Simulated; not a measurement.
Born–Oppenheimer molecular dynamics of C₂H₈ClGa (12 atoms, charge 0, multiplicity 1). It starts at the highest image of a converged band. Of that band: A vibrational analysis at the climbing image gives one clearly imaginary mode, 507i cm⁻¹, and a faint second one (25i cm⁻¹) that may be numerical noise or a soft torsion: probably a first-order saddle point.

Theory: RKS PBE0-D4/def2-SVP.

```
ensemble                      : NVE (velocity Verlet)
time step                     : 0.5 fs
steps asked                   : 200
starting velocities drawn for : 300 K
seed                          : 9514
```

First frame:

```xyz
12
Properties=species:S:1:pos:R:3
Ga 0.017 0.532 -0.318
Cl 0.006 0.035 2.243
C 1.790 -0.022 -0.930
H 1.842 -1.118 -1.004
H 1.982 0.394 -1.933
H 2.584 0.326 -0.254
C -1.774 0.036 -0.930
H -1.896 -1.056 -0.896
H -2.558 0.500 -0.317
H -1.913 0.359 -1.974
H 0.045 1.999 0.523
H 0.032 1.297 1.503
```

Problem. How far do the bonds stretch over the last three quarters of this one trajectory? (Pairs bonded in most of those frames.)

Solution. 
```tsv
bond	mean (Å)	spread (Å)	shortest	longest
Ga1–C3	1.978	0.009	1.96	1.99
Ga1–C7	1.980	0.028	1.93	2.02
Ga1–H11	1.616	0.095	1.46	1.76
Cl2–H12	1.295	0.025	1.26	1.34
C3–H4	1.102	0.016	1.08	1.13
C3–H5	1.105	0.004	1.10	1.11
C3–H6	1.101	0.011	1.08	1.12
C7–H8	1.103	0.023	1.07	1.14
C7–H9	1.101	0.008	1.09	1.12
C7–H10	1.104	0.009	1.09	1.12
```

Pairs bonded in part of these frames only: Ga1–Cl2 40 %.

Mean temperature of the second half: 216 K. The conserved energy stayed within 0.13 meV per atom of its start (net change 0.065 meV per atom), so the integration is sound. A run of 0.1 ps of so small a system gives no equilibrium averages. The orbitals stay closed-shell, which can raise the energy where a bond breaks towards radicals; this wasn't checked here.

The run took 5.5 min on 4 threads of Arm Neoverse V2 (shared host), peak memory 0.3 GiB.
